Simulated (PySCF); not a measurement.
How methods differ on the ionisation energy of Rf⁶⁷⁺

Rf⁶⁷⁺ [Kr] 4d1 (2D) → Rf⁶⁸⁺ [Kr] (1S), as a difference of total energies. All numbers are calculated (PySCF 2.14, scalar relativity by spin-free X2C-1e, in an uncontracted even-tempered set (17 s from 11 bohr⁻², ratio 2.5; 14 p from 15 bohr⁻², ratio 2.5; 8 d from 15 bohr⁻², ratio 2.5; 4 f from 60 bohr⁻², ratio 2.7; 3 g from 90 bohr⁻², ratio 2.7)). Correlated levels: outer shells: [Ar] 3d10 frozen; virtual orbitals above 40 to 60 times the deepest correlated orbital energy dropped. The calculations carry no spin-orbit coupling.

| method | ionisation energy (eV) |
| --- | --- |
| UHF | 4696.9 |
| LDA | 4700.3 |
| PBE | 4700.7 |
| PBE0 | 4700.2 |
| r2SCAN | 4699.4 |
| M06-2X | 4700.4 |
| revPBE | 4700.8 |
| MP2 (outer shells) | 4696.7 |
| SCS-MP2 (outer shells) | 4696.7 |

A first-order spin-orbit estimate (lowest level to lowest level, LS coupling) adds 66.664 eV.

Breit and QED terms and the two-electron picture change are absent.

First order in ζ underestimates the shift of j = l − 1/2 levels at high Z.

For comparison: 4760 ± 40 eV (theoretical estimate listed by NIST; NIST Atomic Spectra Database, ionization energies).
